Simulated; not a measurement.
The neodymium ion Nd4+, 56 electrons, occupied as [Xe] 4f2 (the NIST ground configuration).

Calculated with a radial shooting solver on a logarithmic mesh with Libxc functionals: scalar-relativistic Kohn-Sham, B86b exchange with PBE correlation, spin-polarised, spherical densities, finite nucleus; open shells are filled with parallel spins first (spin-orbit coupling, left out, can overturn this in heavy ions); Fermi nuclear charge, rms radius 4.9123 fm.

Energy parts (hartree):
| part | energy |
|---|---|
| total | -9621.4897 |
| kinetic | 10239.8140 |
| electron-nucleus | -23262.5849 |
| Hartree | 3622.5757 |
| exchange-correlation | -221.2945 |

Orbitals (lengths in bohr, moments of r in powers of bohr; r(90%) holds 90 % of the orbital's charge):
orbital,occ.,eigenvalue (hartree),r(90%)
1s down,1,-1596.855,0.0426
1s up,1,-1596.855,0.0426
2s up,1,-259.8871,0.156
2s down,1,-259.8869,0.156
2p up,3,-232.5278,0.145
2p down,3,-232.5276,0.145
3s up,1,-57.95519,0.391
3s down,1,-57.93046,0.391
3p up,3,-49.32570,0.396
3p down,3,-49.30111,0.396
3d up,5,-37.34515,0.378
3d down,5,-37.32612,0.377
4s up,1,-13.07799,0.868
4s down,1,-13.01257,0.868
4p up,3,-10.23674,0.928
4p down,3,-10.17131,0.928
4d up,5,-6.19146,1.04
4d down,5,-6.12642,1.05
5s up,1,-3.06785,1.99
5s down,1,-3.03372,2.00
5p up,3,-2.31195,2.26
5p down,3,-2.28620,2.28
4f up,2,-1.85645,1.49
4f down,0,-1.79728,1.51
5d up,0,-1.33680,3.00
5d down,0,-1.32336,3.02
6s up,0,-1.11596,4.19
6s down,0,-1.10915,4.21

The highest occupied level is 4f up at -50.516 eV. The density falls to 0.001 e/bohr^3 at r = 3.23 bohr.

Run time: the calculation behind this took 0.23 s of wall time on one thread (processor not recorded).
